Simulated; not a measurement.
**Nudged elastic band run: C18O**

input.yaml

```yaml
crystal:
  lattice:
    - [7.398, 0.0, 0.0]
    - [-3.699, 6.406856, 0.0]
    - [0.0, 0.0, 11.0]
  atoms:
    - { symbol: C, position: [-0.00378109, 0.00164519, 0.08212878] }
    - { symbol: C, position: [0.21626598, 0.11198108, 0.08214897] }
    - { symbol: C, position: [-0.00568415, 0.33294249, 0.08355974] }
    - { symbol: C, position: [0.21730233, 0.4437713, 0.08776861] }
    - { symbol: C, position: [-0.00477842, 0.66989912, 0.0877672] }
    - { symbol: C, position: [0.21821079, 0.7807273, 0.08357531] }
    - { symbol: C, position: [0.32818755, 0.00068919, 0.0826606] }
    - { symbol: C, position: [0.5514048, 0.11202664, 0.08213484] }
    - { symbol: C, position: [0.32313772, 0.33209736, 0.09004315] }
    - { symbol: C, position: [0.5478435, 0.44006181, 0.11375742] }
    - { symbol: C, position: [0.33036372, 0.66988831, 0.08776516] }
    - { symbol: C, position: [0.54786855, 0.78156661, 0.09001024] }
    - { symbol: C, position: [0.66112194, 0.00168673, 0.08211921] }
    - { symbol: C, position: [0.88432372, 0.11297753, 0.08263758] }
    - { symbol: C, position: [0.66466769, 0.33215754, 0.09003935] }
    - { symbol: C, position: [0.88215346, 0.4437687, 0.08777527] }
    - { symbol: C, position: [0.66462513, 0.67361075, 0.11371765] }
    - { symbol: C, position: [0.88935683, 0.78153292, 0.09000462] }
    - { symbol: O, position: [0.60627375, 0.55688492, 0.22765921] }
magnetization:
  spin_polarized: true
basis:
  ecutwfc: 420.0
kpoints:
  mp_grid: { grid: [2, 2, 1] }
hamiltonian:
  xc: pbe
scf:
  occupations: { method: fermi_dirac, width: 0.05 }
  lower_state_search: "off"
neb:
  images: 5
  f_tol: 0.03
  initial_path: idpp
  max_iterations: 14
  final_atoms:
    - { symbol: C, position: [-0.00204154, 0.00694408, 0.11371765] }
    - { symbol: C, position: [0.22269016, 0.11486625, 0.09000462] }
    - { symbol: C, position: [-0.00554473, 0.33502006, 0.08211921] }
    - { symbol: C, position: [0.21765705, 0.44631086, 0.08263758] }
    - { symbol: C, position: [-0.00199898, 0.66549087, 0.09003935] }
    - { symbol: C, position: [0.21548679, 0.77710203, 0.08777527] }
    - { symbol: C, position: [0.32855491, 0.00323245, 0.0877672] }
    - { symbol: C, position: [0.55154412, 0.11406063, 0.08357531] }
    - { symbol: C, position: [0.32955224, 0.33497852, 0.08212878] }
    - { symbol: C, position: [0.54959931, 0.44531441, 0.08214897] }
    - { symbol: C, position: [0.32764918, 0.66627582, 0.08355974] }
    - { symbol: C, position: [0.55063566, 0.77710463, 0.08776861] }
    - { symbol: C, position: [0.66369705, 0.00322164, 0.08776516] }
    - { symbol: C, position: [0.88120188, 0.11489994, 0.09001024] }
    - { symbol: C, position: [0.66152088, 0.33402252, 0.0826606] }
    - { symbol: C, position: [0.88473813, 0.44535997, 0.08213484] }
    - { symbol: C, position: [0.65647105, 0.66543069, 0.09004315] }
    - { symbol: C, position: [0.88117683, 0.77339514, 0.11375742] }
    - { symbol: O, position: [0.93960708, 0.89021825, 0.22765921] }
  order_check: false
```

Run as:

```bash
$ dft run input.yaml --threads 2 --pin off --max-ram 5120MiB --backend cpu --events-out ev --progress --plain --runs-dir out
```

Output, in part (warnings, iteration lines):

```
NEB end point (image 0): max|allowed force component| = 1.572e-2 eV/Å (the criterion of neb.relax_end_points is 1.000e-2)
NEB end point (image 6): max|allowed force component| = 1.573e-2 eV/Å (the criterion of neb.relax_end_points is 1.000e-2)
NEB iter   1: max|band force component| = 3.568e0 eV/Å  barrier→ = 2.0502 eV  barrier← = 2.0502 eV  Δτ_max = 0.1748 Å  (81 SCF iters)
NEB iter   2: max|band force component| = 2.969e0 eV/Å  barrier→ = 1.4075 eV  barrier← = 1.4075 eV  Δτ_max = 0.2000 Å  (49 SCF iters)
NEB iter   3: max|band force component| = 7.259e0 eV/Å  barrier→ = 1.1631 eV  barrier← = 1.1631 eV  Δτ_max = 0.1040 Å  (54 SCF iters)
NEB iter   4: max|band force component| = 1.549e0 eV/Å  barrier→ = 0.7847 eV  barrier← = 0.7847 eV  Δτ_max = 0.0877 Å  (48 SCF iters)
NEB iter   5: max|band force component| = 7.083e-1 eV/Å  barrier→ = 0.6793 eV  barrier← = 0.6793 eV  Δτ_max = 0.0778 Å  (45 SCF iters)
NEB iter   6: max|band force component| = 6.033e-1 eV/Å  barrier→ = 0.6552 eV  barrier← = 0.6552 eV  Δτ_max = 0.0361 Å  (43 SCF iters)
NEB iter   7: max|band force component| = 6.266e-1 eV/Å  barrier→ = 0.6415 eV  barrier← = 0.6415 eV  CI = image 2  Δτ_max = 0.0946 Å  (38 SCF iters)
NEB iter   8: max|band force component| = 5.533e-1 eV/Å  barrier→ = 0.7047 eV  barrier← = 0.7047 eV  CI = image 2  Δτ_max = 0.1995 Å  (42 SCF iters)
NEB iter   9: max|band force component| = 6.954e-1 eV/Å  barrier→ = 0.7801 eV  barrier← = 0.7801 eV  CI = image 2  Δτ_max = 0.0686 Å  (47 SCF iters)
NEB iter  10: max|band force component| = 3.141e-1 eV/Å  barrier→ = 0.7477 eV  barrier← = 0.7477 eV  CI = image 2  Δτ_max = 0.0474 Å  (43 SCF iters)
NEB iter  11: max|band force component| = 3.928e-1 eV/Å  barrier→ = 0.7455 eV  barrier← = 0.7455 eV  CI = image 2  Δτ_max = 0.0233 Å  (40 SCF iters)
NEB iter  12: max|band force component| = 1.651e-1 eV/Å  barrier→ = 0.7466 eV  barrier← = 0.7466 eV  CI = image 2  Δτ_max = 0.0362 Å  (36 SCF iters)
NEB iter  13: max|band force component| = 7.280e-2 eV/Å  barrier→ = 0.7457 eV  barrier← = 0.7457 eV  CI = image 2  Δτ_max = 0.0084 Å  (34 SCF iters)
NEB iter  14: max|band force component| = 7.484e-2 eV/Å  barrier→ = 0.7453 eV  barrier← = 0.7453 eV  CI = image 2  Δτ_max = 0.0042 Å  (30 SCF iters)
Error: NEB band did not converge after 14 iterations: max|band force component| = 7.48e-2 eV/Å (threshold 3.0e-2); raise `neb.max_iterations` in a new run, which can start from the last band evaluated (`neb.initial_path`, with `crystal.atoms` and `neb.final_atoms` set to its first and last images), …
```

It did not converge within its limit. The band didn't meet its force threshold, so its energies are provisional: the largest band force was still 0.07 eV/Å, and over the last iterations the top stayed at 0.75 eV. Limits of this set-up: coarse k mesh, slab without dipole correction.

Final band (atoms are numbered from 1 in the order of the input):

```json
{"image": "0", "path coordinate (Å)": "0.00", "energy (eV)": "0.00", "C10–O19 (Å)": "1.46", "C17–O19 (Å)": "1.46", "C1–O19 (Å)": "3.50"}
{"image": "1", "path coordinate (Å)": "0.39", "energy (eV)": "0.54", "C10–O19 (Å)": "1.85", "C17–O19 (Å)": "1.42", "C1–O19 (Å)": "3.29"}
{"image": "2", "path coordinate (Å)": "0.77", "energy (eV)": "0.75", "C10–O19 (Å)": "2.24", "C17–O19 (Å)": "1.40", "C1–O19 (Å)": "3.05"}
{"image": "3", "path coordinate (Å)": "1.33", "energy (eV)": "0.27", "C10–O19 (Å)": "2.37", "C17–O19 (Å)": "1.42", "C1–O19 (Å)": "2.61"}
{"image": "4", "path coordinate (Å)": "1.88", "energy (eV)": "0.48", "C10–O19 (Å)": "2.70", "C17–O19 (Å)": "1.77", "C1–O19 (Å)": "2.33"}
{"image": "5", "path coordinate (Å)": "2.43", "energy (eV)": "0.69", "C10–O19 (Å)": "3.17", "C17–O19 (Å)": "2.30", "C1–O19 (Å)": "2.03"}
{"image": "6", "path coordinate (Å)": "2.99", "energy (eV)": "0.00", "C10–O19 (Å)": "3.50", "C17–O19 (Å)": "2.44", "C1–O19 (Å)": "1.46"}
```

The run took 5.2 min on 2 CPU threads of a shared host.
